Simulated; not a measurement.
Values are calculated unless marked as measured or tabulated.
Zr IV, configuration [Ar] 3d10 4s1.75 4p6 4d1 5s0.25 (fractional occupations, a model configuration). Level of theory: scalar-relativistic Kohn-Sham, revPBE, spin-unpolarised, spherical densities, finite nucleus; Fermi nuclear charge, rms radius 4.2694 fm (a radial shooting solver on a logarithmic mesh with Libxc functionals).

Radial electron density D(r) = 4 pi r^2 rho(r):

r (bohr)  D(r) (e/bohr)
0.001966          2.360
0.002271          3.034
0.002644          3.938
0.003053          5.019
0.003555          6.449
0.004105          8.127
0.004779          10.30
0.005564          12.94
0.006425          15.90
0.00748           19.55
0.008639          23.47
0.01006           28.04
0.01161           32.64
0.01352           37.54
0.01562           41.93
0.01818           45.91
0.02116           48.80
0.02444           50.19
0.02845           50.06
0.03286           48.56
0.03825           46.05
0.04418           43.67
0.05143           42.31
0.0594            43.07
0.06915           46.49
0.0805            51.98
0.09297           57.48
0.1082            61.24
0.125             60.93
0.1455            56.00
0.168             48.47
0.1956            40.88
0.2259            37.21
0.263             38.33
0.3062            42.60
0.3536            45.63
0.4117            44.11
0.4754            37.47
0.5535            27.37
0.6392            18.36
0.7442            12.14
0.8594            9.705
1                 9.205
1.165             8.824
1.345             7.585
1.566             5.500
1.808             3.466
2.105             1.840
2.431            0.9196
2.831            0.4281
3.269            0.2073
3.806           0.09203
4.43            0.03525
5.117           0.01130
5.957          0.002469
6.879         0.0004085

D(r) has 3 maxima, at r = 0.0261, 0.115, 0.368 bohr, and minima at 0.0527, 0.235 bohr, inside which lie 2.04, 11.06 electrons.

The run behind this took 0.13 s on one thread (processor not recorded).
